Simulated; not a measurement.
Reactions of CH$_{8}$OSi$_{2}$, SMILES `OC[SiH2][SiH3]`.

Isolated molecules relaxed with PBE0-D4/def2-TZVP; ΔE leaves out vibrations. CBS: MP2 limit from def2 TZ/QZ plus the TZ coupled-cluster correction, frozen cores. This one scheme is used for every species. def2 core potentials past Kr. For Ge, Sb, Se outer-core shells are correlated without core-valence functions, which leaves a few kJ/mol of doubt a bond. Scalar relativity is left out up to krypton. Each species was taken in one conformer, which may not be the lowest.

(1) Order these by ΔE at CCSD(T)/CBS, lowest first. (Best estimate.)
A. `OC[SiH2][SiH3]` + `[OH][SbH][CH2][SiH3]` → `OC[SiH2][SiH2]O` + `[SiH3][CH2][SbH2]`
B. `OC[SiH2][SiH3]` + `O=COC=S` → `O=CO[SiH2]CO` + `[SiH3]C=S`
C. `OC[SiH2][SiH3]` + `OC[SiH](O)S` → `O[SiH](S)[SiH2][SiH3]` + `OCCO`
D. `OC[SiH2][SiH3]` + `OPO` → `OP[SiH2][SiH3]` + `OCO`
E. `OC[SiH2][SiH3]` + `[OH][Ge]([OH])([Cl])[Cl]` → `OC[SiH2]Cl` + `[OH][Ge]([OH])([SiH3])[Cl]`
F. `OC[SiH2][SiH3]` + `C[SeH]` → `C[Se]CO` + `[SiH3][SiH3]`
G. `OC[SiH2][SiH3]` + `N[SiH2]S[SiH2]F` → `N[SiH2][SiH2]CO` + `F[SiH2]S[SiH3]`

Largest T1 diagnostic: 0.018, for `O=COC=S`.

Answers

(1) B (-31.6 kcal/mol), A (-16.1 kcal/mol), E (-13.4 kcal/mol), C (-4.4 kcal/mol), F (+0.1 kcal/mol), G (+6.0 kcal/mol), D (+11.8 kcal/mol).

Wall times of runs on species here (6 to 14 atoms): PBE0-D4/def2-TZVP relaxation (22 runs), 6 s to 2 min each; PBE0-D4/def2-TZVP vibrational analysis (13 runs), 20 s to 8.5 min each. They ran on 2 to 4 threads of various AMD EPYC, Arm Neoverse and Intel Xeon processors (where recorded). Some hosts were shared, so the times are rough. The program was a development build.
